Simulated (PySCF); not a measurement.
An unknown gives this computed stick spectrum. Method: PySCF 2.14.0, density-fitted response routines, TDDFT CAM-B3LYP/def2-SVPD, vertical, gas phase, core orbitals frozen in the response. Geometries: GFN2-xTB, one conformer each.

```tsv
state	E (eV)	λ (nm)	f
S1	8.02	154.7	0.0000
S2	8.42	147.3	0.0021
S3	8.76	141.5	0.0000
S4	8.83	140.4	0.043
S5	8.93	138.9	0.0000
S6	8.94	138.7	0.015
S7	9.11	136.0	0.070
S8	9.24	134.1	0.0011
```

Question: Which structure fits? All have the formula C7H12.
A. 4-ethylcyclopentene (`CCC1CC=CC1`)
B. norbornane (`C1C[C@H]2CC[C@@H]1C2`)
C. 5-methyl-1-hexyne (`C#CCCC(C)C`)

Answer: B. Its S1, at 8.02 eV, is the highest among the candidates; the nearest of the others has S1 at 6.75 eV. S1 is HOMO→LUMO (95%). Löwdin shares by element: HOMO carbon 50% or more (atoms not listed hold the other 50%); LUMO carbon 29% or more (atoms not listed hold the other 71%). At the same level the other candidates give, for their lowest levels:
- `CCC1CC=CC1`: 6.75 eV (f 0.007); 7.05 eV (f 0.218); 7.61 eV (f 0.003); 7.63 eV (f 0.002); 7.82 eV (f 0.046); T1 4.37 eV; HOMO -8.19, LUMO 1.48 eV
- `C#CCCC(C)C`: 6.67 eV (f 0.000); 6.92 eV (f 0.002); 6.93 eV (f 0.001); 7.55 eV (f 0.033); 7.60 eV (f 0.050); T1 5.53 eV; HOMO -9.06, LUMO 1.31 eV
Triplets come from the Tamm–Dancoff approximation.

Run times: 3 timed runs behind this (TDDFT CAM-B3LYP/def2-SVPD; inputs of 19 atoms) took 51 to 62 s of wall time each, on one thread of Intel Xeon Platinum 8488C (where recorded). Some hosts were shared with other jobs, which can slow a run.
